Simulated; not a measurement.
Rb V, configuration [Ar] 3d10 4s2 4p3.

Method: Dirac Kohn-Sham, PBE, spin-unpolarised, spherical densities, point nucleus; open shells are shared between the two j in proportion to 2j + 1; computed with a radial shooting solver on a logarithmic mesh with Libxc functionals.

Energy parts (eV):
part                       energy
total                  -81003.934
kinetic                 83317.549
electron-nucleus      -193891.903
Hartree                 32270.381
exchange-correlation    -2699.961

Orbitals (lengths in bohr, moments of r in powers of bohr; r(max) is where P^2 peaks):
orbital  occ.  eigenvalue (eV)   r(max)     <r^2>
1s1/2       2        -15082.09  0.02628  0.002187
2s1/2       2        -2060.350   0.1496   0.03722
2p1/2       2        -1873.737   0.1173   0.02845
2p3/2       4        -1812.933   0.1207   0.02987
3s1/2       2        -350.2688   0.4509    0.2987
3p1/2       2        -283.3686   0.4404    0.3051
3p3/2       4        -274.2125   0.4492    0.3174
3d3/2       4        -157.1416   0.3911    0.3311
3d5/2       6        -155.5808   0.3938    0.3356
4s1/2       2         -78.4804    1.223     2.090
4p1/2       1         -61.3239    1.329     2.557
4p3/2       2         -60.1441    1.352     2.639

The highest occupied level is 4p3/2 at -60.144 eV. The density falls to 0.001 e/bohr^3 at r = 3.04 bohr. For comparison, the ionisation energy in NIST's Atomic Spectra Database is 68.4 eV (theoretical). In exact Kohn-Sham theory the highest level is minus the ionisation energy, but local and semilocal functionals leave it too shallow, through self-interaction and a potential that decays too fast; potentials with the right tail come closer.

Beside tabulated values, note that spin-unpolarised runs miss the spin-polarisation part of the exchange energy of open shells.

The calculation behind this took 0.1 s of wall time on one thread (processor not recorded).
